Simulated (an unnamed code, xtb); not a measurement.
GFN2-xTB against PBE0-D3(BJ) for Mg2O2, multiplicity 1. Each level is taken at its own relaxed geometries (xtb for GFN2-xTB; the unnamed code for the rest; where no basis is named, def2-TZVP; correlated levels with the program's default frozen cores; DFT functionals carry a dispersion term only where D3 is named).

The structure compared is the lowest at PBE0-D3(BJ) among those that both levels reach and that pass the checks made (modes over 15 cm⁻¹, clear bonding, no singlet with degenerate open orbitals and, where defined, T1 under 0.022 for singlets or 0.03 for open shells and <S²> within 0.1 of the pure value). Its geometry at PBE0-D3(BJ):

```xyz
4

Mg     0.0000     1.1936     0.0000
O      1.4251     0.0000     0.0000
Mg     0.0000    -1.1936     0.0000
O     -1.4251     0.0000     0.0000
```
Charge 0, spin multiplicity 1.

At GFN2-xTB another end (planar, 5 bonds (2 Mg with 2 neighbours, 2 O with 3 neighbours); D2h) lies 2.8 kcal/mol lower (xTB's electronic state there is unchecked); it is left out because it fails a check (borderline bonding).

```
quantity                               GFN2-xTB  PBE0-D3(BJ)    MP2  GFN2-xTB − PBE0-D3(BJ)
-------------------------------------  --------  -----------  -----  ----------------------
mean O–Mg bond (Å)                        1.851        1.859  1.876                  -0.008
highest mode (cm⁻¹)                         562          680    650                    -117
harmonic zero-point energy (kcal/mol)      3.41         4.66   4.52                   -1.26
```

From some starts the two end differently, for example:
- centred triangle, atoms in the order Mg-O-Mg-O: GFN2-xTB gives planar, 4 bonds (2 Mg with 2 neighbours, 2 O with 2 neighbours) [O]1[Mg][O][Mg]1 (D2h minimum); PBE0-D3(BJ) gives planar, 4 bonds (1 Mg with 1 neighbour, 1 Mg with 3 neighbours, 2 O with 2 neighbours) (C2v minimum, +103.7 kcal/mol above the structure compared). PBE0-D3(BJ) reaches the first structure from another start.

The ab initio and DFT runs are restricted. MP2 started from a stationary point reached with PBE0-D3(BJ)/def2-TZVP. Only some starts were tried; other isomers or loose complexes may lie lower. Modes are matched by rank, not by symmetry. 

PBE0-D3(BJ) is itself an approximate functional, so these are differences between two approximations. Differences are taken before rounding.
The multiplicity was held at 1; other spin states were not compared, and one may lie lower.
MP2: Frozen core orbitals: 4, fewer than the noble-gas cores hold.
Bonds are judged by distance (1.2 times the sum of covalent radii, 1.32 for bridging hydrogen, 1.5 where pieces are held stiffly; atoms across a flat four-ring of two O, N, S or halogen bridges, and doubly bridged s-block atoms, are not joined).
